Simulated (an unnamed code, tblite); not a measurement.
Cost and result up the ladder for In10Sb11H28⁺, a nanocrystal cut from wurtzite InSb (hydrogen-capped) (49 atoms). The state is a singlet with charge 1. Geometry: PBE-D4/def2-SVP.

Cartesian coordinates in Å:
```
Sb -4.2781 2.4283 -2.1020
In -1.5838 2.0498 -3.3487
Sb 1.2888 4.4799 0.5731
In 4.1822 4.2123 -0.1443
Sb -2.9244 2.6706 1.9250
In -5.1624 1.5699 0.4823
In -0.1718 2.1190 1.2045
Sb -0.3052 0.6405 -1.1876
Sb 3.9905 1.3146 0.1227
In 2.4160 0.0121 -1.8839
Sb -4.2453 -1.1474 0.2059
In -1.5325 -1.8157 -0.5654
Sb -1.4247 -3.3592 -2.9554
Sb 2.5503 -2.8458 -1.7499
In 1.2531 -4.2499 -3.9524
Sb 0.9164 0.6254 3.3245
In 3.7425 0.3908 2.7953
In -1.2562 -1.2532 3.7510
Sb -0.3600 -3.0640 1.6653
Sb 3.9371 -2.4685 2.4567
In 2.2013 -4.0623 0.7908
H -4.7735 4.0728 -2.1210
H -5.5451 1.8687 -3.1178
H -0.9888 3.6770 -3.3624
H -1.9503 0.9065 -4.5979
H 0.3085 5.2438 -0.6114
H 0.9340 5.5821 1.8409
H 4.1842 4.5952 -1.8287
H 4.9634 4.8431 1.2620
H -3.1539 4.3709 1.7992
H -3.1581 2.5822 3.6209
H -6.7495 1.8326 1.1183
H 5.5813 0.7652 -0.2426
H 2.8267 0.5878 -3.4796
H -5.2928 -1.8117 -0.9863
H -4.7918 -2.1347 1.4962
H -2.3482 -2.4302 -4.0652
H -2.5912 -4.6010 -2.7430
H 4.2265 -3.1485 -2.0038
H 1.4520 -3.3019 -5.3826
H 1.2301 -5.9391 -3.5890
H 0.8167 1.7944 4.5839
H 4.7319 1.0227 4.0735
H -2.5708 -0.4203 2.9104
H -1.2536 -1.9628 5.3267
H -1.3506 -4.4679 1.7656
H 5.5376 -2.7806 1.9201
H 4.1108 -3.2194 3.9918
H 2.3804 -5.7741 1.0140
```

The unnamed code on 4 threads of AMD EPYC 7R13 on a shared host and a share (37 GiB) of an NVIDIA H100 80GB HBM3; xTB runs through tblite. Times are rough, summed over both states, and most runs start from the orbitals of an earlier one. PBE0-D4/def2-SVP serves as the yardstick here, not as an exact answer. The other state is a doublet.

In the def2 sets In, Sb take a core potential; there is no spin–orbit coupling. The xTB rows come from tblite. Single mean-field runs in def2-SVP are fitted with def2-universal-jkfit. HOMO above LUMO, or a gap near zero within one spin, warns that the state may not be the lowest or that an electron is smeared out.

Raw xTB energies of ions are shifted by several eV.

```tsv
level	functions	wall time	vertical IE (eV)	difference from PBE0-D4/def2-SVP (eV)	remarks
GFN1-xTB	245	–	12.87	3.24	–
revPBE-D4/def2-SVP	686	27 s	9.23	-0.40	gap within one spin near zero (+2 doublet)
PBE-D4/def2-SVP (with forces)	686	32 s	9.21	-0.42	gap within one spin near zero (+2 doublet)
PBE0-D4/def2-SVP (with forces)	686	55 s	9.63	0.00	–
```
